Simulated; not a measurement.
Problem. Charge is removed step by step from the 5s level of Dy3+, starting from [Xe] 4f9. Code: a radial shooting solver on a logarithmic mesh with Libxc functionals. Model: scalar-relativistic Kohn-Sham, r2SCAN, spin-unpolarised, spherical densities, finite nucleus; meta-GGA in the generalised Kohn-Sham scheme; Fermi nuclear charge, rms radius 5.2218 fm. At the starting occupation the eigenvalue is -79.706 eV. Estimate the energy to remove one whole electron from this level, the eigenvalue at the end, and how far E(n) bends from a straight line.

Solution. Delta-SCF 87.385 eV; final eigenvalue -95.272 eV; the deviation from the straight line is -1.946 eV at 0.5 electron removed, the largest on the grid computed. Slater's transition state (half an electron removed) gives 87.414 eV. Integrating minus the eigenvalue over the occupation (Janak's theorem) gives 87.439 eV. In this scalar-relativistic scheme the density is built from large components alone, so the theorem holds only approximately. The mean slope of the eigenvalue, de/dn, is 15.6 eV per electron.

Cost: 9 timed runs behind this needed 0.15 to 0.16 s of wall time each (median 0.15 s), on one thread (processor not recorded).
